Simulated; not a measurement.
Valence configurations of Fm2+ (all share [Rn]). Method: Dirac Kohn-Sham, LDA (Slater exchange, Perdew-Wang correlation), spin-unpolarised, spherical densities, finite nucleus; open shells are shared between the two j in proportion to 2j + 1; Fermi nuclear charge, rms radius 5.89 fm (estimated from 0.836 A^(1/3) + 0.57 fm); computed with a radial shooting solver on a logarithmic mesh with Libxc functionals. Energies are relative to 5f12; eigenvalues in eV.

| valence | E (eV) | e(5f5/2) | e(5f7/2) | e(6d3/2) | e(6d5/2) | e(7p1/2) |
|---|---|---|---|---|---|---|
| 5f12 | 0.000 | -20.872 | -18.897 | - | - | - |
| 5f11.5 6d0.5 | 3.567 | -23.126 | -21.099 | -14.650 | -13.771 | - |
| 5f10 7p2 | 29.867 | -36.754 | -34.554 | - | - | -16.005 |
| 5f11 6d1 | 7.862 | -25.428 | -23.350 | -15.460 | -14.516 | - |
| 5f10 6d2 | 18.794 | -30.145 | -27.964 | -16.992 | -15.909 | - |
| 5f11.5 7p0.5 | 5.313 | -24.706 | -22.675 | - | - | -12.904 |
| 5f10 7s2 | 16.165 | -33.695 | -31.503 | - | - | - |
| 5f9 7p3 | 54.360 | -45.164 | -42.853 | - | - | -17.814 |
| 5f11.5 7s0.5 | 2.395 | -23.898 | -21.869 | - | - | - |
| 5f11 7s1 | 5.820 | -27.051 | -24.968 | - | - | - |

NIST lists [Rn] 5f12 as the ground configuration; this level of theory agrees among the configurations tried. The energies are those of spherical spin-averaged densities, not of single terms.

Run times: 10 timed runs behind this took 0.2 to 0.24 s of wall time each (median 0.21 s), on one thread (processor not recorded).
